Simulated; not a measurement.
Au(NCMe)(SH) (C₂H₄AuNS), relaxed as a singlet with RKS PBE-D4/def2-SVP, starting from the GFN2-xTB geometry. Force threshold 0.02 eV/Å.

In the def2 sets Au takes a core potential; there is no spin–orbit coupling.

Start:

```xyz
9

Au    0.972   -1.568    1.137
N     0.138   -0.101    0.174
C    -0.333    0.782   -0.389
C    -0.923    1.873   -1.091
H    -0.461    2.806   -0.768
H    -1.992    1.908   -0.880
H    -0.769    1.746   -2.163
S     1.979   -3.215    2.289
H     1.389   -4.229    1.690
```

```
        step  energy (eV)  largest force component (eV/Å)  SCF passes
           1  -18145.0479                           1.712          19
           2  -18145.1658                           0.530          21
3 (rejected)  -18145.1603                           0.338          21
           4  -18145.1802                           0.155          22
           5  -18145.1809                           0.048          23
           6  -18145.1809                           0.043          22
7 (rejected)  -18145.1808                           0.024          22
           8  -18145.1811                           0.015          23
```

Force components are those of the run's own axes.

End:

```xyz
9

Au    1.014   -1.613    1.181
N     0.160   -0.087    0.187
C    -0.335    0.799   -0.394
C    -0.943    1.902   -1.112
H    -0.486    2.861   -0.796
H    -2.032    1.944   -0.906
H    -0.792    1.781   -2.204
S     2.024   -3.284    2.346
H     1.390   -4.305    1.697
```

By distances, no bond broke or formed. The bond that changes most is Au1–N2, from 1.94 to 2.01 Å (atoms count from 1).

No frequencies were taken in this run, so the end may be a saddle point.

Hardware: 4 threads of INTEL XEON PLATINUM 8581C on a shared host. Wall time 6.5 s.

Hardware used: 4 threads of Intel Xeon Platinum 8581C. The machine was shared with other jobs. The program was a development build.
